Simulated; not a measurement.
All-electron atom: Ds in [Rn] 5f14 6d9 7s1 (a chosen configuration; the ground configuration is not known). Method: Dirac Kohn-Sham, PBE, spin-unpolarised, spherical densities, finite nucleus; open shells are shared between the two j in proportion to 2j + 1; Fermi nuclear charge, rms radius 6.05 fm (estimated from 0.836 A^(1/3) + 0.57 fm); computed with a radial shooting solver on a logarithmic mesh with Libxc functionals.

Radial electron density D(r) = 4 pi r^2 rho(r):

r (bohr),D(r) (e/bohr)
0.00218,131.4
0.002979,160.8
0.004102,185.2
0.005604,196.2
0.007656,190.4
0.01046,173.6
0.01429,164.8
0.01952,182.7
0.02667,214.8
0.03644,217.2
0.04978,187.8
0.068,196.6
0.0929,225.0
0.1269,179.2
0.1748,159.0
0.2388,169.5
0.3262,97.61
0.4457,69.98
0.6088,64.04
0.8318,37.27
1.136,20.44
1.552,10.83
2.121,5.036
2.897,1.892
3.958,0.4803
5.407,0.07089
7.387,0.005004

D(r) has 5 maxima, at r = 0.00588, 0.0318, 0.0914, 0.217, 0.502 bohr, and minima at 0.0138, 0.0557, 0.158, 0.428 bohr, inside which lie 2.23, 10.56, 30.23, 63.50 electrons.

The calculation behind this took 0.19 s (wall time) on one thread of Arm Neoverse V2. The host was shared, so the time is rough.
